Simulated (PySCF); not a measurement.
Atoms are numbered as in `[CH3:1][C@H:2]([F:3])[GeH2:4][SiH3:5]` (H(Xn): hydrogen on atom n). Ha(Ge4) is pro-R; Hb(Ge4) is pro-S.

Geometry: PBE0-D3(BJ)/def2-SVP; GIAO absolute shieldings from PySCF 2.14, gas phase, non-relativistic, averaged over equivalent atoms.

At PBE0/pcSseg-0 (83 basis functions, 7.9 s wall time on 1 thread of an Arm Neoverse V2, shared host):
| atoms | σ (ppm) |
| --- | --- |
| C2 | 108.7 |
| C1 | 169.1 |
| F3 | 415.0 |
| Ge4 | 1765.8 |
| Si5 | 510.2 |
| H(C2) | 27.98 |
| Hb(Ge4) | 28.32 |
| Ha(Ge4) | 28.57 |
| H(Si5) | 29.50 |
| H(C1) | 31.23 |

Predict the values at PBE0/def2-TZVP on the same geometry.

## Answers


```tsv
atoms	σ at PBE0/def2-TZVP	change
C2	99.1	-9.6
C1	164.9	-4.2
F3	396.7	-18.3
Ge4	1595.5	-170.3
Si5	442.4	-67.8
H(C2)	26.28	-1.70
Hb(Ge4)	27.18	-1.14
Ha(Ge4)	27.45	-1.12
H(Si5)	27.58	-1.92
H(C1)	29.99	-1.24
```

The largest change is at Ge4 (germanium bonded to C, Si, 2 H). Cost: 232 basis functions, 35 s wall time on 1 thread of an Arm Neoverse V2, shared host.

Relativistic effects, spin–orbit coupling among them, are left out; they matter for Ge and for the light atoms bonded to it.
